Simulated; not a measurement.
The numbers below are computed, except where a source is named.
All-electron atom: Cu3+ in [Ne] 3s2 3p(1/2: 2, 3/2: 3) 3d(3/2: 4, 5/2: 5) (not the ground configuration). Code: a radial shooting solver on a logarithmic mesh with Libxc functionals. Model: Dirac Kohn-Sham, BLYP, spin-unpolarised, spherical densities, finite nucleus; Fermi nuclear charge, rms radius 3.8823 fm.

X-ray form factor f0, the Fourier transform of the density (f0(0) = 26):

| sin(theta)/lambda (1/angstrom) | f0 (electrons) |
|---|---|
| 0.05 | 25.761 |
| 0.1 | 25.070 |
| 0.15 | 23.999 |
| 0.2 | 22.651 |
| 0.25 | 21.132 |
| 0.3 | 19.542 |
| 0.4 | 16.447 |
| 0.5 | 13.758 |
| 0.6 | 11.605 |
| 0.8 | 8.757 |
| 1 | 7.213 |
| 1.25 | 6.102 |
| 1.5 | 5.276 |
| 2 | 3.821 |

Time and hardware: the run behind this needed 0.1 s of wall time on one thread (processor not recorded).
